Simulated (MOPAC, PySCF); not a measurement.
C10H12Si, SMILES `[SiH3]c1c(cccc1)/C=C/C=C` (C–C–C–C torsion 180°, C–C–C–C torsion -11°), neutral singlet in the gas phase. 

Z-matrix (Å, degrees):
```
C
C 1 1.4096
H 2 1.0915 1 119.56
C 2 1.3918 3 119.08 1 179.17
H 4 1.0928 2 119.74 3 0.69
C 4 1.3979 5 120.20 2 179.58
H 6 1.0925 4 120.44 5 0.22
C 6 1.3959 7 120.21 4 179.72
H 8 1.0933 6 118.95 7 0.17
C 8 1.4057 9 119.45 6 -179.97
C 1 1.4659 2 121.27 3 -1.29
C 11 1.3526 1 127.44 2 -11.29
H 12 1.0953 11 120.13 1 -0.88
H 11 1.0956 12 116.45 13 178.72
C 12 1.4504 13 116.30 3 -166.32
C 15 1.3450 12 124.42 13 0.29
H 16 1.0923 15 121.60 12 180.00
H 16 1.0946 17 117.13 15 179.98
H 15 1.0968 16 119.23 17 -0.01
Si 10 1.8861 8 118.09 9 0.71
H 20 1.4910 10 107.84 8 -0.48
H 20 1.4928 21 108.95 9 -121.44
H 20 1.4936 21 108.76 22 -116.84
```
Charge 0, multiplicity 1.

All levels are single points at this geometry (B3LYP-D3(BJ)/def2-SVP); Pople sets use spherical d functions. Orbital energies aren't observables, and empty levels follow the basis.

B3LYP/3-21G in PySCF gives HOMO (eV) = -5.81.

Estimate the HOMO (eV) from each of these levels: B3LYP-D3(BJ)/def2-TZVP in PySCF; PBE-D3(BJ)/def2-TZVP in PySCF; BP86/6-31G* in PySCF; M06-2X/6-31G* in PySCF; SVWN5/6-31G* in PySCF; HF/STO-3G in PySCF; AM1 in MOPAC; PM6 in MOPAC.


```
level                            HOMO (eV)
-------------------------------  ---------
B3LYP-D3(BJ)/def2-TZVP in PySCF      -6.04
PBE-D3(BJ)/def2-TZVP in PySCF        -5.41
BP86/6-31G* in PySCF                 -5.18
M06-2X/6-31G* in PySCF               -6.99
SVWN5/6-31G* in PySCF                -5.25
HF/STO-3G in PySCF                   -5.91
AM1 in MOPAC                         -8.62
PM6 in MOPAC                         -8.79
```
